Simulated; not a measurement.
All-electron atom: the francium ion Fr72+ in [Ne] 3s2 3p3.

Method: scalar-relativistic Kohn-Sham, PBEsol, spin-unpolarised, spherical densities, finite nucleus; Fermi nuclear charge, rms radius 5.6951 fm; computed with a radial shooting solver on a logarithmic mesh with Libxc functionals.

Energy parts (hartree):
| part | energy |
|---|---|
| total | -17703.9576 |
| kinetic | 21177.7632 |
| electron-nucleus | -40152.8522 |
| Hartree | 1463.4924 |
| exchange-correlation | -192.3610 |

Orbitals (lengths in bohr, moments of r in powers of bohr; r(max) is where P^2 peaks):
orbital  occ.  eigenvalue (hartree)    r(max)       <r^4>
1s          2             -3958.987  0.008957   2.621e-07
2s          2             -908.8302   0.05229  0.00003506
2p          6             -805.0407   0.04396  0.00002976
3s          2             -364.7756    0.1419   0.0009633
3p          3             -334.6941    0.1414    0.001019

The highest occupied level is 3p at -9107.5 eV. For comparison, the ionisation energy in NIST's Atomic Spectra Database is 8950 eV (theoretical). In exact Kohn-Sham theory the highest level is minus the ionisation energy, but local and semilocal functionals leave it too shallow, through self-interaction and a potential that decays too fast; potentials with the right tail come closer. The electron density at the nucleus is 4.446e+06 e/bohr^3 (large components only).

Beside tabulated values, note that spin-unpolarised runs miss the spin-polarisation part of the exchange energy of open shells, and scalar-relativistic runs lack spin-orbit coupling.

The run behind this took 0.06 s of wall time on one thread (processor not recorded).
